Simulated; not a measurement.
`COB(F)F` + `CNC` → `CN(C)B(F)F` + CH₃OH  (ligand exchange at a B–O bond)

Program: an electronic-structure code. Geometries: PBE0-D4/def2-TZVP. ΔE: electronic, gas phase. CBS: MP2 limit from def2 TZ/QZ plus the TZ coupled-cluster correction, frozen cores. This one scheme is used for every species. DFT in def2-TZVPP. B3LYP here is the variant with VWN-RPA as its local correlation; programs differ in this. HSE06 is defined as in plane-wave codes. Each species was taken in one conformer, which may not be the lowest.

```csv
level,ΔE (kJ/mol),difference from CCSD(T)/CBS
PBE0-D4,6.4,-1.3
B3LYP-D4,8.8,1.1
CAM-B3LYP-D4,9.6,1.9
B2PLYP,11.4,3.7
r2SCAN0,10.5,2.8
HSE06,8.6,0.9
MP2/def2-SVP,13.8,6.1
HF/def2-TZVPP,21.2,13.5
CCSD/def2-TZVPP,10.3,2.6
SCS-MP2/def2-QZVPP,9.3,1.6
CCSD(T)/CBS,7.7,0
```

Largest T1 diagnostic among the species: 0.012.

At CCSD(T), def2-SVP lies +6.7 kJ/mol from the extrapolated value and def2-TZVPP +1.4 kJ/mol. The D4 term adds −3.8 kJ/mol with B3LYP and −2.2 kJ/mol with PBE0; it sums over pairs of atoms, weighted by their polarisabilities, and B3LYP, whose exchange is more repulsive, gets the larger term.

CCSD(T)/CBS has its own doubt, a few kJ/mol and more with outer-core shells, so smaller differences from it don't rank the levels.

Wall-clock times of runs on species here (6 to 12 atoms): PBE0-D4/def2-TZVPP single point (4 runs), 1.2 to 3.4 s each; PBE0-D4/def2-TZVP vibrational analysis (4 runs), 29 s to 3.2 min each. They ran on 2 to 4 threads of Arm Neoverse V1 (where recorded). Some hosts were shared with other jobs. The program was a development build.
